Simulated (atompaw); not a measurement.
rhenium: PAW (atompaw) pseudisation with PBE, scalar-relativistic reference atom.

atompaw 4.2.0.5 input, output lines left out:

```
Re 75
GGA-PBE scalarrelativistic loggrid 2001 logderivrange -2 5 176
6 6 5 4 0 0
6 1 0
5 2 5
0 0 0
c
c
c
c
c
v
c
c
c
c
v
c
c
v
c
2
2.90 2.50 2.80 2.90
y
0.05
n
y
0.3
n
y
4.7
n
custom rrkj gramschmidtortho besselshape
bessel
2.25
2.25
2.90
2.90
2.75
2.90
```

Results:

```
Cutoffs needed                                           : 12 Ry and 21 Ry (the cutoffs (Ry, on a coarse ladder) from which the occupation-weighted sum of valence levels, in a spherical-Bessel basis at the reference potential, stays within 10 and 1 mRy of its value at 400 Ry)
Ghost test                                               : no extra level below or beside the all-electron valence levels (s, p, d, f tested) (spherical-Bessel basis up to 400 Ry, 20 bohr box)
Lowest eigenvalue of the overlap operator                : 0.58 (p channel)
Overlap eigenvalues printed by atompaw (projector basis) : 0.00461, 0.347, 1.24, 6.73, 18.9, 38.9
Share of each valence orbital outside the PAW sphere     : 6s 50 %, 6p 84 %, 5d 13 %
```

Generation and tests took about 27 s on one core of a shared server CPU.
